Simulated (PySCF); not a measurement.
Compound: C5HClF3N.
Structure used (GFN2-xTB), in Å, numbered top down from 1:
```xyz
11
C5HClF3N angstrom
N      4.169    1.084   -0.175
C      3.103    0.668   -0.096
C      1.836    0.171    0.003
C      0.721   -0.287    0.066
C     -0.609   -0.811    0.210
Cl    -0.772   -1.652    1.801
C     -1.649    0.320    0.158
F     -1.582    0.969   -1.014
F     -1.475    1.225    1.118
F     -2.892   -0.151    0.266
H     -0.844   -1.534   -0.578
```

Theory: TDDFT CAM-B3LYP/def2-SVPD, vertical, gas phase, core orbitals frozen in the response in PySCF 2.14.0, density-fitted response routines.

Computed states:

| state | E (eV) | f |
| --- | --- | --- |
| S1 | 4.98 | 0.0003 |
| S2 | 5.27 | 0.014 |
| S3 | 5.35 | 0.0012 |
| S4 | 6.36 | 0.0061 |
| S5 | 6.44 | 0.025 |
| S6 | 7.57 | 0.0012 |
| S7 | 7.68 | 0.587 |
| S8 | 7.78 | 0.079 |

Each state is given a Gaussian of 0.4 eV full width at half maximum, with ε(max) = 2.175×10⁸ f / Δν̃ (Δν̃ the width in cm⁻¹). The width is an assumption, not a result. The curve ends short of the highest state used, and states not computed would add to its high-energy end.

Task: What does the envelope look like, and where are its maxima?

Result: 
```json
{"λ (nm)": "172.7", "ε (L mol⁻¹ cm⁻¹)": "498"}
{"λ (nm)": "175.8", "ε (L mol⁻¹ cm⁻¹)": "44"}
{"λ (nm)": "179.0", "ε (L mol⁻¹ cm⁻¹)": "33"}
{"λ (nm)": "182.2", "ε (L mol⁻¹ cm⁻¹)": "188"}
{"λ (nm)": "185.3", "ε (L mol⁻¹ cm⁻¹)": "642"}
{"λ (nm)": "188.5", "ε (L mol⁻¹ cm⁻¹)": "1413"}
{"λ (nm)": "191.6", "ε (L mol⁻¹ cm⁻¹)": "1992"}
{"λ (nm)": "194.8", "ε (L mol⁻¹ cm⁻¹)": "1921"}
{"λ (nm)": "197.9", "ε (L mol⁻¹ cm⁻¹)": "1319"}
{"λ (nm)": "201.1", "ε (L mol⁻¹ cm⁻¹)": "652"}
{"λ (nm)": "204.3", "ε (L mol⁻¹ cm⁻¹)": "241"}
{"λ (nm)": "207.4", "ε (L mol⁻¹ cm⁻¹)": "72"}
{"λ (nm)": "210.6", "ε (L mol⁻¹ cm⁻¹)": "18"}
{"λ (nm)": "213.7", "ε (L mol⁻¹ cm⁻¹)": "12"}
{"λ (nm)": "216.9", "ε (L mol⁻¹ cm⁻¹)": "37"}
{"λ (nm)": "220.1", "ε (L mol⁻¹ cm⁻¹)": "112"}
{"λ (nm)": "223.2", "ε (L mol⁻¹ cm⁻¹)": "261"}
{"λ (nm)": "226.4", "ε (L mol⁻¹ cm⁻¹)": "495"}
{"λ (nm)": "229.5", "ε (L mol⁻¹ cm⁻¹)": "749"}
{"λ (nm)": "232.7", "ε (L mol⁻¹ cm⁻¹)": "942"}
{"λ (nm)": "235.8", "ε (L mol⁻¹ cm⁻¹)": "987"}
{"λ (nm)": "239.0", "ε (L mol⁻¹ cm⁻¹)": "875"}
{"λ (nm)": "242.2", "ε (L mol⁻¹ cm⁻¹)": "665"}
{"λ (nm)": "245.3", "ε (L mol⁻¹ cm⁻¹)": "446"}
{"λ (nm)": "248.5", "ε (L mol⁻¹ cm⁻¹)": "262"}
{"λ (nm)": "251.6", "ε (L mol⁻¹ cm⁻¹)": "142"}
{"λ (nm)": "254.8", "ε (L mol⁻¹ cm⁻¹)": "70"}
{"λ (nm)": "258.0", "ε (L mol⁻¹ cm⁻¹)": "33"}
{"λ (nm)": "261.1", "ε (L mol⁻¹ cm⁻¹)": "15"}
{"λ (nm)": "264.3", "ε (L mol⁻¹ cm⁻¹)": "7"}
{"λ (nm)": "267.4", "ε (L mol⁻¹ cm⁻¹)": "3"}
{"λ (nm)": "270.6", "ε (L mol⁻¹ cm⁻¹)": "1"}
{"λ (nm)": "273.7", "ε (L mol⁻¹ cm⁻¹)": "1"}
{"λ (nm)": "276.9", "ε (L mol⁻¹ cm⁻¹)": "0"}
{"λ (nm)": "280.1", "ε (L mol⁻¹ cm⁻¹)": "0"}
{"λ (nm)": "283.2", "ε (L mol⁻¹ cm⁻¹)": "0"}
```

Maxima: 235 nm (5.27 eV), ε about 990, made up of S2 (92%); 193 nm (6.43 eV), ε about 2100, made up of S4 (19%) and S5 (81%) (ε in L mol⁻¹ cm⁻¹; maxima over ε = 5, shares over 10%). At its high-energy end, 7.18 eV, the curve is still rising (ε about 510, from S7).

Task: What would ε be at 6.43 eV, the highest of these maxima, with half the width (0.2 eV)?

Result: About 3910 L mol⁻¹ cm⁻¹ against 2050, a factor of about 1.9; a lone state at its own centre would give exactly 2.

Task: On this curve, what absorbance would a 10⁻⁴ mol/L sample give at 266 nm over a 1 cm path?

Result: 266 nm is 4.661 eV, where ε is about 4.5 L mol⁻¹ cm⁻¹, so A = ε c l ≈ 0.00045 (Beer–Lambert, with the gas-phase spectrum and the assumed width).

Task: Coming from long wavelengths, where does ε first pass 100 L mol⁻¹ cm⁻¹?

Result: At about 253 nm (4.90 eV), 0.08 eV below S1.

Cost: the TDDFT CAM-B3LYP/def2-SVPD run behind this (11 atoms in its input) took 63 s (wall time) on one thread (processor not recorded).
